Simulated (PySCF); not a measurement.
A survey of ³³S NMR shifts

Theoretical values (PySCF): NMR shieldings at PBE0/pcSseg-1/GIAO, geometry from GFN2-xTB. One conformer, equivalent nuclei averaged, in vacuum, no relativistic terms.

Shieldings were converted by a linear fit to measured shifts: ³³S: δ = 158.28 − 0.937σ (rms 33.3 ppm, 20 shifts vs sulfate, solution or neat liquid). Occasional misses reach two or three times the rms, and more in compound classes unlike the fitted ones.

(1) Give the ³³S shifts of `CS/C=C(\C)C[SiH2]CF`, `CC#C/C=C\[Si@H]1OCCS1`, `C=NC1=CCOS(=O)(=O)C1`.

(2) Order these by ³³S shift, lowest first.
A. C[C@@H]1CS[Si@H]1c1ccco1
B. Cc1ccc(S)c(O[SiH3])c1
C. CCC/C=C(\[SiH2]F)SC
D. CSc1ncc(C)cp1
E. CN[Si@H](S)N([SiH3])[SiH3]
F. C=Cc1cc(OC)sc1[SiH3]

## Answers

(1) 
```
             compound                                   environment  δ (ppm)
  CS/C=C(\C)C[SiH2]CF                                sulfide sulfur     -325
CC#C/C=C\[Si@H]1OCCS1  sulfur bonded to C, Si, in a 5-membered ring     -447
 C=NC1=CCOS(=O)(=O)C1                               sulfonyl sulfur      -28
```

(2) E (-517 ppm, sulfur bonded to Si, H), A (-439 ppm, sulfur bonded to C, Si, in a 4-membered ring), B (-387 ppm, thiol sulfur), C (-289 ppm, sulfide sulfur), D (-218 ppm, sulfide sulfur), F (-125 ppm, aromatic ring sulfur).

Time and hardware: 9 timed runs behind this (PBE0/pcSseg-1 NMR shielding; inputs of 17 to 22 atoms) needed 39 s to 2.7 min of wall time each (median 88 s), on one thread of various Arm Neoverse and Intel Xeon processors (where recorded). Some hosts were shared with other jobs.
